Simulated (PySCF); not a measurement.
## Dipole moment and polarisability of Ga(AsMe3)H3

Species: Ga(AsMe3)H3, C3H12AsGa.
Cartesian coordinates in Å at the PBE0-D3(BJ)/def2-SVP level; atoms count from 1:
```xyz
17
C3H12AsGa angstrom
Ga     0.0235    0.0107   -2.5832
As    -0.0091   -0.0031   -0.0375
C      0.7155    1.5797    0.8186
C     -1.7454   -0.1666    0.8133
C      0.9966   -1.4245    0.8178
H      0.6708    1.4944    1.9138
H      0.1390    2.4558    0.4910
H      1.7590    1.7111    0.4999
H     -2.3779    0.6755    0.4996
H     -2.2186   -1.1008    0.4801
H     -1.6494   -0.1696    1.9086
H      0.6010   -2.3935    0.4835
H      2.0479   -1.3519    0.5072
H      0.9275   -1.3537    1.9129
H      1.5937    0.0029   -2.7878
H     -0.7444    1.3725   -2.8292
H     -0.7582   -1.3394   -2.8484
```

Level: PBE0/def2-SVPD (PySCF), static field, nuclei fixed, core orbitals frozen in the response. The polarisability tensor in these axes (au):

```
x   101.92   0.00  -0.30
y     0.00 101.91  -0.14
z    -0.30  -0.14 118.39
```

Problem. Diagonalise the tensor; give its mean and Δα, where Δα² is half the sum of the squared differences of the eigenvalues.

Solution. Principal values 101.91, 101.91 and 118.40 au; mean 107.41 au = 15.92 Å³ = 17.71 × 10⁻⁴⁰ C²·m²/J; Δα = 16.49 au (15 % of the mean).

Problem. What is the dipole moment, and where does it point?

Solution. (-0.07, -0.02, 5.51) D, 5.51 D in size, pointing from the negative to the positive side. Measured along this direction, the outermost atoms are H17, H16 and H15 at the negative end and H11, H14 and H6 at the positive end.

Problem. Traceless (Buckingham) quadrupole moment about the centre of nuclear charge: eigenvalues?

Solution. -3.46, 1.73, 1.73 D·Å. The values depend on the origin, since the dipole doesn't vanish. The electronic extent ⟨r²⟩ about the same centre is 1257 bohr², a root-mean-square distance of 1.94 Å for the 94 electrons.

Problem. What depolarisation ratio follows for Rayleigh scattering of linearly polarised light, taking the static tensor?

Solution. ρ = 3Δα²/(45ᾱ² + 4Δα²) = 815.5/(519138 + 1087.3) = 0.00157.

Problem. Form Σ f/ω² (atomic units) for the 15 lowest TDDFT singlets, given as eV and f, and set it beside the mean polarisability, which is this sum over all singlets: 6.67, 0.0222; 6.68, 0.0211; 6.69, 0.0286; 6.86, 0.0387; 6.87, 0.0432; 6.88, 0.0092; 6.94, 0.0122; 6.95, 0.0191; 7.03, 0.0019; 7.10, 0.0554; 7.11, 0.0588; 7.59, 0.9088; 7.71, 0.0799; 7.71, 0.0800; 7.80, 0.0004.

Solution. They add up to 18.49 au, 17.2 % of the 107.41 au; the largest single term is 11.69 au, from the state at 7.59 eV. Terms in order: 0.37, 0.35, 0.47, 0.61, 0.68, 0.14, 0.19, 0.29, 0.03, 0.81, 0.86, 11.69, 1.00, 1.00, 0.00 au. Higher excitations give the rest. The strengths listed sum to 1.380.

Problem. In a dilute gas of rigid molecules at 400 K, how does the orientational term μ²/3kT compare with the electronic polarisability?

Solution. In Gaussian units μ²/3kT = 183.11 Å³ against 15.92 Å³, a ratio of 11.50; the Debye molar polarisation (4π/3)N_A(α + μ²/3kT) is 502.1 cm³/mol, leaving out the vibrational part.

Problem. Refractivity n − 1 of an ideal gas of it at 400 K and 1 atm, from the electronic α?

Solution. N = p/kT = 1.8347 × 10¹⁹ cm⁻³, so n − 1 = 2π × N × 15.92 × 10⁻²⁴ cm³ = 1835 × 10⁻⁶ at long wavelengths, for an ideal gas.

Geometry: PBE0-D3(BJ)/def2-SVP; no solvent, vibrations or thermal averaging. The calculation is non-relativistic, for gallium and arsenic too.

The TDDFT PBE0/def2-SVPD run behind this (17 atoms in its input) needed 3.7 min (wall time) on one thread of Intel Xeon at 2.5 GHz, with a peak memory of 1.1 GiB. The host was shared with other jobs.
